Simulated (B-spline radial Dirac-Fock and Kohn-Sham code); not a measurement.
# Auger decay of the L2 hole in Th

System: the free thorium atom, configuration [Rn] 5f2 6d2 (an excited configuration).

Level of theory: independent-particle radiative and Coulomb Auger rates from relativistic LDA hole-state orbitals, with Dirac-Fock energies; a B-spline atomic structure program. Kinetic energies are configuration averages from the vacuum level; the two-hole energies are estimated from single-hole states.

```tsv
transition	kinetic energy (eV)	width (meV)	share (%)
L2-L3N2	2170.2	241	6.1
L2-L3N4	2633.7	275	7.0
L2-L3N5	2674.1	68.6	1.7
L2-M1M2	9596.3	134	3.4
L2-M2M2	9928.7	131	3.3
L2-M2M3	10727.7	335	8.5
L2-M2M4	11288.6	155	3.9
L2-M2M5	11437.7	231	5.9
L2-M3M4	12069.3	187	4.8
L2-M4M4	12619.4	137	3.5
L2-M4M5	12778.0	560	14.3
L2-M2N2	13642.6	55.9	1.4
L2-M2N3	13847.7	83.5	2.1
L2-M3N2	14424.4	56.5	1.4
L2-M4N5	15484.5	122	3.1
L2-M5N4	15604.5	90.0	2.3
```

The listed channels hold 73 % of the non-radiative rate. Summed by principal shells, of 3.93 eV in all: LMM 49.7 %, LMN 21.3 %, LLN 17.7 %, LMO 4.1 %, LLO 3.4 %, LNN 2.2 %.

Values without a named source are computed, but for edge energies of neutral atoms, which are taken from tables.
